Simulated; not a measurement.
Polarisabilities and homonuclear dispersion coefficients (atomic units). All-electron calculation, scalar-relativistic Kohn-Sham, exchange-only LDA, spin-polarised, spherical densities, finite nucleus; open shells are filled with parallel spins first (spin-orbit coupling, left out, can overturn this in heavy ions); Fermi nuclear charge, rms radius of each element as measured or else 0.836 A^(1/3) + 0.57 fm. Program: a radial shooting solver on a logarithmic mesh with Libxc functionals. Response by self-consistent Sternheimer equations with the Hartree and adiabatic exchange-only LDA kernel, the relativistic mass of each level held fixed and spin-orbit coupling left out. For heavy and open-shell atoms this level of theory can miss by tens of per cent. "Uncoupled" leaves out the induced potential. Quadrupole and octupole values are given only where no p, d or f shell is open.

| species | configuration | alpha1 (bohr^3) | alpha1, uncoupled | alpha2 (bohr^5) | alpha3 (bohr^7) | C6 | C8 | recommended alpha1 |
|---|---|---|---|---|---|---|---|---|
| Pt | [Xe] 4f14 5d9 6s1 | 41.26 | 78.94 | - | - | 402.8 | - | 48 +/- 4 |
| Au+ | [Xe] 4f14 5d10 | 15.04 | 26.56 | 158.5 | 887.8 | 113.1 | 2982 | - |
| Hg2+ | [Xe] 4f14 5d10 | 8.439 | 14.21 | 49.39 | 229.4 | 55.83 | 1054 | - |
| Tl3+ | [Xe] 4f14 5d10 | 5.507 | 8.996 | 22.29 | 86.40 | 32.52 | 480.6 | - |
| Pb4+ | [Xe] 4f14 5d10 | 3.917 | 6.272 | 12.09 | 39.95 | 20.87 | 254.6 | - |
| Bi5+ | [Xe] 4f14 5d10 | 2.948 | 4.653 | 7.334 | 21.04 | 14.29 | 148.8 | - |
| Po6+ | [Xe] 4f14 5d10 | 2.308 | 3.605 | 4.797 | 12.13 | - | - | - |
| At7+ | [Xe] 4f14 5d10 | 1.860 | 2.883 | 3.312 | 7.466 | 7.605 | 61.37 | - |
| Rn8+ | [Xe] 4f14 5d10 | 1.533 | 2.361 | 2.382 | 4.835 | 5.803 | 42.06 | - |

Recommended values: Schwerdtfeger and Nagle, table of static dipole polarisabilities (2023 update), measured or computed.

Cost: 9 timed runs behind this took 1.7 to 2.1 s of wall time each (median 1.8 s), on one thread (processor not recorded).
